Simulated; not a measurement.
The numbers below are computed, except where a source is named.
Species: the fermium ion Fm4+. Configuration: [Rn] 5f10.

Level of theory: scalar-relativistic Kohn-Sham, PBE, spin-polarised, spherical densities, finite nucleus; open shells are filled with parallel spins first (spin-orbit coupling, left out, can overturn this in heavy ions); Fermi nuclear charge, rms radius 5.89 fm (estimated from 0.836 A^(1/3) + 0.57 fm) (a radial shooting solver on a logarithmic mesh with Libxc functionals).

Energy parts (hartree):
| part | energy |
|---|---|
| total | -34689.5351 |
| kinetic | 42384.1059 |
| electron-nucleus | -89115.5334 |
| Hartree | 12590.6486 |
| exchange-correlation | -548.7561 |

Orbitals (lengths in bohr, moments of r in powers of bohr; <r^-3> diverges for s and p1/2):
[
 {"orbital": "1s down", "occ.": "1", "eigenvalue (hartree)": "-5240.747", "<r^-3>": "-", "<r^2>": "0.0002050"},
 {"orbital": "1s up", "occ.": "1", "eigenvalue (hartree)": "-5240.747", "<r^-3>": "-", "<r^2>": "0.0002050"},
 {"orbital": "2s up", "occ.": "1", "eigenvalue (hartree)": "-1014.177", "<r^-3>": "-", "<r^2>": "0.003027"},
 {"orbital": "2s down", "occ.": "1", "eigenvalue (hartree)": "-1014.176", "<r^-3>": "-", "<r^2>": "0.003027"},
 {"orbital": "2p up", "occ.": "3", "eigenvalue (hartree)": "-815.6564", "<r^-3>": "68330", "<r^2>": "0.002844"},
 {"orbital": "2p down", "occ.": "3", "eigenvalue (hartree)": "-815.6556", "<r^-3>": "68330", "<r^2>": "0.002844"},
 {"orbital": "3s up", "occ.": "1", "eigenvalue (hartree)": "-264.0493", "<r^-3>": "-", "<r^2>": "0.01943"},
 {"orbital": "3s down", "occ.": "1", "eigenvalue (hartree)": "-264.0265", "<r^-3>": "-", "<r^2>": "0.01943"},
 {"orbital": "3p up", "occ.": "3", "eigenvalue (hartree)": "-209.9709", "<r^-3>": "17130", "<r^2>": "0.02161"},
 {"orbital": "3p down", "occ.": "3", "eigenvalue (hartree)": "-209.9465", "<r^-3>": "17130", "<r^2>": "0.02161"},
 {"orbital": "3d up", "occ.": "5", "eigenvalue (hartree)": "-168.9174", "<r^-3>": "1750", "<r^2>": "0.01815"},
 {"orbital": "3d down", "occ.": "5", "eigenvalue (hartree)": "-168.8981", "<r^-3>": "1750", "<r^2>": "0.01814"},
 {"orbital": "4s up", "occ.": "1", "eigenvalue (hartree)": "-71.71181", "<r^-3>": "-", "<r^2>": "0.08807"},
 {"orbital": "4s down", "occ.": "1", "eigenvalue (hartree)": "-71.69747", "<r^-3>": "-", "<r^2>": "0.08808"},
 {"orbital": "4p up", "occ.": "3", "eigenvalue (hartree)": "-54.10435", "<r^-3>": "4708", "<r^2>": "0.1054"},
 {"orbital": "4p down", "occ.": "3", "eigenvalue (hartree)": "-54.09260", "<r^-3>": "4707", "<r^2>": "0.1054"},
 {"orbital": "4d up", "occ.": "5", "eigenvalue (hartree)": "-38.46370", "<r^-3>": "445.5", "<r^2>": "0.1139"},
 {"orbital": "4d down", "occ.": "5", "eigenvalue (hartree)": "-38.45042", "<r^-3>": "445.5", "<r^2>": "0.1139"},
 {"orbital": "4f up", "occ.": "7", "eigenvalue (hartree)": "-22.65152", "<r^-3>": "102.8", "<r^2>": "0.1077"},
 {"orbital": "4f down", "occ.": "7", "eigenvalue (hartree)": "-22.62995", "<r^-3>": "102.8", "<r^2>": "0.1077"},
 {"orbital": "5s up", "occ.": "1", "eigenvalue (hartree)": "-17.85989", "<r^-3>": "-", "<r^2>": "0.3591"},
 {"orbital": "5s down", "occ.": "1", "eigenvalue (hartree)": "-17.79235", "<r^-3>": "-", "<r^2>": "0.3582"},
 {"orbital": "5p up", "occ.": "3", "eigenvalue (hartree)": "-12.21543", "<r^-3>": "1216", "<r^2>": "0.4634"},
 {"orbital": "5p down", "occ.": "3", "eigenvalue (hartree)": "-12.12978", "<r^-3>": "1222", "<r^2>": "0.4621"},
 {"orbital": "5d up", "occ.": "5", "eigenvalue (hartree)": "-6.85258", "<r^-3>": "97.16", "<r^2>": "0.6213"},
 {"orbital": "5d down", "occ.": "5", "eigenvalue (hartree)": "-6.75462", "<r^-3>": "97.66", "<r^2>": "0.6203"},
 {"orbital": "6s up", "occ.": "1", "eigenvalue (hartree)": "-3.89997", "<r^-3>": "-", "<r^2>": "1.658"},
 {"orbital": "6s down", "occ.": "1", "eigenvalue (hartree)": "-3.81915", "<r^-3>": "-", "<r^2>": "1.677"},
 {"orbital": "6p up", "occ.": "3", "eigenvalue (hartree)": "-2.50906", "<r^-3>": "208.6", "<r^2>": "2.511"},
 {"orbital": "6p down", "occ.": "3", "eigenvalue (hartree)": "-2.45257", "<r^-3>": "202.1", "<r^2>": "2.559"},
 {"orbital": "5f up", "occ.": "7", "eigenvalue (hartree)": "-1.93696", "<r^-3>": "12.76", "<r^2>": "1.233"},
 {"orbital": "5f down", "occ.": "3", "eigenvalue (hartree)": "-1.84262", "<r^-3>": "12.62", "<r^2>": "1.266"},
 {"orbital": "6d up", "occ.": "0", "eigenvalue (hartree)": "-1.30937", "<r^-3>": "10.24", "<r^2>": "4.922"},
 {"orbital": "6d down", "occ.": "0", "eigenvalue (hartree)": "-1.28219", "<r^-3>": "9.726", "<r^2>": "5.066"},
 {"orbital": "7s up", "occ.": "0", "eigenvalue (hartree)": "-1.26517", "<r^-3>": "-", "<r^2>": "8.080"},
 {"orbital": "7s down", "occ.": "0", "eigenvalue (hartree)": "-1.24971", "<r^-3>": "-", "<r^2>": "8.217"},
 {"orbital": "7p up", "occ.": "0", "eigenvalue (hartree)": "-0.93309", "<r^-3>": "43.45", "<r^2>": "12.12"},
 {"orbital": "7p down", "occ.": "0", "eigenvalue (hartree)": "-0.92249", "<r^-3>": "42.67", "<r^2>": "12.33"}
]

The highest occupied level is 5f down at -50.140 eV. The density falls to 0.001 e/bohr^3 at r = 3.16 bohr. For comparison, the ionisation energy in NIST's Atomic Spectra Database is 55 eV (theoretical). In exact Kohn-Sham theory the highest level is minus the ionisation energy, but local and semilocal functionals leave it too shallow, through self-interaction and a potential that decays too fast; potentials with the right tail come closer. The electron density at the nucleus is 1.368e+07 e/bohr^3 (large components only).

Timing: the calculation behind this took 0.4 s on one thread (processor not recorded).
